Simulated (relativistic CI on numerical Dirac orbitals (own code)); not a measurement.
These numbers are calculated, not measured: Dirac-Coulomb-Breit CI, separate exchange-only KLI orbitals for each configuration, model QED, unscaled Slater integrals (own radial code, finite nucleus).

The strongest absorption lines from the ground level of an ion, among the configurations computed and to levels below about 7830 eV (vacuum wavelength in nm, gf): 0.15921 (0.038), 0.16098 (0.031), 0.18240 (0.078), 0.18651 (0.071), 0.25011 (0.23), 0.26612 (0.27), 1.3359 (0.71), 6.1914 (0.068).

(1) Which ion is it?
A. At⁷⁴⁺
B. Ta⁶²⁺
C. Au⁶⁸⁺
D. Pa⁸⁰⁺

Results:

(1) A. At⁷⁴⁺ has 11 electrons and the ground level 3s 2S_1/2; the strongest line goes to 3p 2P°_3/2. The pattern of lines fixes the number of electrons, and along that sequence the line energies rise steadily with the charge (about as its square where n changes within one kind of shell, about linearly where n is kept but much faster in heavy ions where fine structure, which grows about as Z⁴, sets the gap, and irregularly where shells cross), which fixes Z. Configurations outside the model, such as inner-shell arrays, can give stronger lines. At this charge energies of transitions that change n are usually good to better than 1 %, and those within a shell (Δn = 0) to a few per cent.

The calculation behind this took 0.57 s of wall time on one thread (processor not recorded).
